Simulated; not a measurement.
Species: C4H2, SMILES `C#CC#C` with one electron removed (charge 1, multiplicity 2), formula C4H2.

Q: How many basis functions does frozen-core CCSD(T)/cc-pVTZ // B3LYP-D3(BJ)/def2-TZVP use, how many core orbitals are frozen, and how many electrons are correlated?

A: 148 basis functions and 4 frozen orbitals, which leaves 17 correlated electrons. Core time is of the order of minutes.
